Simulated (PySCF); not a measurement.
Species: C6H4INO2.
Z-matrix (Å and degrees, PBE0-D3(BJ)/def2-SVP geometry), rows numbered from 1:
```
O 
N   1  1.2076
O   2  1.2110  1  125.59
C   2  1.4704  1  117.76  3   178.33
C   4  1.3945  2  115.70  1  -146.63
C   5  1.3877  4  120.14  2   178.21
C   6  1.3940  5  119.39  4     1.27
C   7  1.3919  6  120.37  5    -0.01
C   8  1.3987  7  120.91  6    -1.10
I   9  2.0973  4  125.15  2     3.73
H   5  1.0906  4  117.97  2    -1.77
H   6  1.0916  5  119.93  4  -179.03
H   7  1.0922  6  120.35  5   179.60
H   8  1.0912  7  119.97  6   178.79
```

Method: PBE0-D3(BJ)/def2-SVP geometry optimisation, gas phase, def2 core potentials past Kr in PySCF 2.14.0.

Masses are those of the commonest isotopes; rigid-rotor values at the optimised geometry. 

Q: Give the principal moments of inertia and the rotational constants in GHz.

A: Ia = 399.45, Ib = 768.15, Ic = 1144.72 u·Å²; 505379 MHz·u·Å²/I gives 1265, 657.9 and 441.5 MHz, that is A = 1.2652, B = 0.6579, C = 0.4415 GHz.

Q: Classify the top.

A: An asymmetric top; Ray's κ = -0.474.

Q: What does the inertial defect say?

A: Not planar: Δ = Ic − Ia − Ib = -22.88 u·Å². For a rigid frame Δ = −2 Σ m c², so Σ m c² = 11.44 u·Å² lies off the ab plane: 0.01 from hydrogen and 11.43 from heavier atoms. The atom farthest from that plane is 0.64 Å away.

Q: Give the coordinates in the principal-axis frame, origin at the centre of mass.

A: The sense of each axis is arbitrary; atoms in the order of the calculation.
```
atom  mass (u)   a (Å)   b (Å)   c (Å)
  O1    15.995  -0.373   2.186  -0.644
  N2    14.003  -1.328   1.752  -0.046
  O3    15.995  -2.163   2.416   0.526
  C4    12.000  -1.522   0.294  -0.032
  C5    12.000  -2.848  -0.139  -0.019
  C6    12.000  -3.138  -1.495  -0.043
  C7    12.000  -2.094  -2.418  -0.053
  C8    12.000  -0.771  -1.985  -0.040
  C9    12.000  -0.463  -0.620  -0.039
 I10   126.904   1.571  -0.113   0.042
 H11     1.008  -3.633   0.618   0.010
 H12     1.008  -4.177  -1.830  -0.049
 H13     1.008  -2.304  -3.490  -0.066
 H14     1.008   0.041  -2.713  -0.028
```

Q: Predict some low-J microwave lines.

A: The dipole components are |μa| = 1.31 D, |μb| = 4.17 D, |μc| = 0.05 D. Intensities carry the squares of the components, which stand as 0.10 : 1.00 : 0.00 (a : b : c). Some lines, for components of 0.1 D or more:

| type | branch | J(Ka,Kc) | MHz | lower level (cm⁻¹) |
| --- | --- | --- | --- | --- |
| a | Q | 2(1,1) ← 2(1,2) | 649 | 0.123 |
| b | Q | 1(1,0) ← 1(0,1) | 824 | 0.037 |
| b | Q | 2(1,1) ← 2(0,2) | 1088 | 0.108 |
| a | R | 1(0,1) ← 0(0,0) | 1099 | 0.000 |
| b | R | 2(0,2) ← 1(1,1) | 1543 | 0.057 |
| b | R | 1(1,1) ← 0(0,0) | 1707 | 0.000 |
| b | Q | 2(2,0) ← 2(1,1) | 1870 | 0.145 |
| a | R | 2(1,2) ← 1(1,1) | 1982 | 0.057 |
| a | R | 2(0,2) ← 1(0,1) | 2151 | 0.037 |
| a | R | 2(1,1) ← 1(1,0) | 2415 | 0.064 |
| b | Q | 2(2,1) ← 2(1,2) | 2471 | 0.123 |
| b | R | 2(1,2) ← 1(0,1) | 2590 | 0.037 |
| b | R | 2(2,1) ← 1(1,0) | 4237 | 0.064 |
| b | R | 2(2,0) ← 1(1,1) | 4502 | 0.057 |

Q: Estimate the classical rotational partition function at 25 K, 100 K and 500 K.

A: Point group C1, symmetry number σ = 1; q = (√π/σ)·√((kT/h)³/(ABC)), k/h = 20836.6 MHz/K: 34800 at 25 K, 278000 at 100 K, 3110000 at 500 K.

No PBE0-D3(BJ)/def2-SVP frequencies stand behind this structure, so it isn't proved a minimum. Zero-point vibration and centrifugal distortion are left out. Quadrupole hyperfine structure (14N, 127I) is left out.

Time: 1.9 min; peak memory 0.74 GiB. Hardware: Intel Xeon 6975P-C, one thread, shared host. This is the geometry optimisation.
